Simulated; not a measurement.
The gradient vanishes at this geometry of Si(OH)4.

```xyz
9

O      0.7678     1.0201    -1.0237
Si     0.0002     0.0001     0.0000
O     -1.0857     0.9035     0.8262
O     -0.6275    -1.1968    -0.9227
O      0.9462    -0.7265     1.1203
H      0.9537     1.9078    -0.7064
H     -1.4268     0.5418     1.6483
H     -0.9775    -0.9535    -1.7838
H      1.4493    -1.4961     0.8418
```
Charge 0, spin multiplicity 1.

Problem. Minimum or saddle, according to B3LYP (VWN5)/def2-TZVP, restricted?

Solution. Minimum. Vibrational wavenumbers (cm⁻¹): 194, 201, 276, 276, 294, 353 (the lowest ones).
